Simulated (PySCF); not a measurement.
Dimethyl oxalate, C4H6O4.
SMILES with atom numbers: `[CH3:1][O:2][C:3](=[O:4])[C:5](=[O:6])[O:7][CH3:8]` (hydrogens: H9, H10, H11 on C1; H12, H13, H14 on C8)

The same species was optimised twice, with GFN2-xTB and with PBE0-D3(BJ)/def2-SVP (PySCF), and the same property calculations (PySCF, gas phase) were run on both structures.

```tsv
coordinate	GFN2-xTB	PBE0-D3(BJ)/def2-SVP	change
C3–C5 (Å)	1.541	1.534	-0.007
O7–C8 (Å)	1.423	1.418	-0.005
C1–O2 (Å)	1.423	1.418	-0.005
C5=O6 (Å)	1.201	1.199	-0.002
C3=O4 (Å)	1.201	1.199	-0.002
C5–O7 (Å)	1.323	1.323	0.000
O2–C3 (Å)	1.323	1.323	0.000
C1–O2–C3 (°)	116.2	115.7	-0.5
C5–O7–C8 (°)	116.1	115.7	-0.4
C3–C5–O7 (°)	110.3	110.0	-0.3
C3–C5–O6 (°)	124.2	124.5	+0.3
O2–C3–C5 (°)	110.3	110.0	-0.3
O4–C3–C5 (°)	124.2	124.4	+0.2
O2–C3–O4 (°)	125.5	125.6	+0.1
O6–C5–O7 (°)	125.5	125.5	0.0
C1–O2–C3–O4 (°)	0	0	0
O2–C3–C5–O6 (°)	0	1	+1
C3–C5–O7–C8 (°)	180	180	0
```

Rotational constants: A = 5384, B = 1243, C = 1023 MHz (GFN2-xTB) against A = 5390, B = 1252, C = 1030 MHz (PBE0-D3(BJ)/def2-SVP). Atoms that the bonding makes alike are paired by their places after alignment.

On the GFN2-xTB structure: lowest singlet, TDDFT (eV) 4.43 [CAM-B3LYP/def2-SVPD]; lowest triplet, Tamm–Dancoff (eV) 3.91 [CAM-B3LYP/def2-SVPD]; isotropic polarisability (au) 62.9 [CAM-B3LYP/def2-SVPD]; HOMO (eV) -9.54 [CAM-B3LYP/def2-SVPD]; LUMO (eV) -0.61 [CAM-B3LYP/def2-SVPD]; dipole (D) 0.01 [CAM-B3LYP/def2-SVPD]; HOMO (eV) -7.90 [PBE0/pcSseg-1]; LUMO (eV) -1.59 [PBE0/pcSseg-1]; dipole (D) 0.01 [PBE0/pcSseg-1]; GIAO shielding of C1/C8 (mean) (ppm) 131.9 [PBE0/pcSseg-1]; GIAO shielding of O2/O7 (mean) (ppm) 141.6 [PBE0/pcSseg-1]; GIAO shielding of C3/C5 (mean) (ppm) 22.6 [PBE0/pcSseg-1]; GIAO shielding of O4/O6 (mean) (ppm) -105.3 [PBE0/pcSseg-1].

Task: What do these properties become on the PBE0-D3(BJ)/def2-SVP structure?

Result: 
```csv
property,level,on GFN2-xTB,on PBE0-D3(BJ)/def2-SVP,change
"lowest singlet, TDDFT (eV)",CAM-B3LYP/def2-SVPD,4.43,4.43,0.00
"lowest triplet, Tamm–Dancoff (eV)",CAM-B3LYP/def2-SVPD,3.91,3.92,+0.01
isotropic polarisability (au),CAM-B3LYP/def2-SVPD,62.9,63.1,+0.2
HOMO (eV),CAM-B3LYP/def2-SVPD,-9.54,-9.57,-0.03
LUMO (eV),CAM-B3LYP/def2-SVPD,-0.61,-0.63,-0.02
dipole (D),CAM-B3LYP/def2-SVPD,0.01,0.05,+0.04
"energy, GFN2-xTB geometry as zero (kcal/mol)",CAM-B3LYP/def2-SVPD,0.0,0.1,+0.1
HOMO (eV),PBE0/pcSseg-1,-7.90,-7.93,-0.03
LUMO (eV),PBE0/pcSseg-1,-1.59,-1.62,-0.03
dipole (D),PBE0/pcSseg-1,0.01,0.05,+0.04
"energy, GFN2-xTB geometry as zero (kcal/mol)",PBE0/pcSseg-1,0.0,0.0,0.0
GIAO shielding of C1/C8 (mean) (ppm),PBE0/pcSseg-1,131.9,131.4,-0.5
GIAO shielding of O2/O7 (mean) (ppm),PBE0/pcSseg-1,141.6,141.7,+0.1
GIAO shielding of C3/C5 (mean) (ppm),PBE0/pcSseg-1,22.6,23.3,+0.7
GIAO shielding of O4/O6 (mean) (ppm),PBE0/pcSseg-1,-105.3,-104.2,+1.1
```

The heavy atoms differ by 0.014 Å rms after alignment. Among bonds between heavy atoms C3–C5 changes most (-0.007 Å). Changes are differences of the printed values. Neither structure is proved a minimum here.

The values belong to the conformer `[CH3:1][O:2][C:3](=[O:4])[C:5](=[O:6])[O:7][CH3:8]`: C1–O2–C3–O4 0°, O2–C3–C5–O6 1°, C3–C5–O7–C8 180°.

Wall times with 14 atoms in the input: PBE0/pcSseg-1 NMR shielding (2 runs), 21 to 53 s each; PBE0-D3(BJ)/def2-SVP geometry optimisation, 79 s; TDDFT CAM-B3LYP/def2-SVPD (2 runs), 2.2 to 2.9 min each. They ran on one thread of Intel Xeon Platinum 8488C (where recorded). The times give a sense of scale, and aren't a controlled comparison. Some hosts were shared with other jobs, which can slow a run.
